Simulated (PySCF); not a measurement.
## Radial density of Rf⁶⁸⁺ (rutherfordium, charge +68)

UHF, [Kr], closed-shell 1S. Computed with PySCF 2.14 in an even-tempered Gaussian basis (17 s from 12 bohr⁻², ratio 2.5; 14 p from 16 bohr⁻², ratio 2.5; 7 d from 28 bohr⁻², ratio 2.5; 4 f from 76 bohr⁻², ratio 2.7; 4 g from 110 bohr⁻², ratio 2.7), with scalar relativity by spin-free X2C-1e.

```tsv
r (bohr)	4πr²ρ (e/bohr)
0.0155	137.6
0.0261	193.6
0.0439	188.7
0.0739	159.5
0.124	161.3
0.209	58.73
0.352	18.67
0.592	0.1098
```

Densities and radii are taken from the X2C orbitals without a picture-change correction, which distorts them close to the nucleus.

Spin-orbit coupling, which splits the p, d and f shells strongly at this Z, is absent.
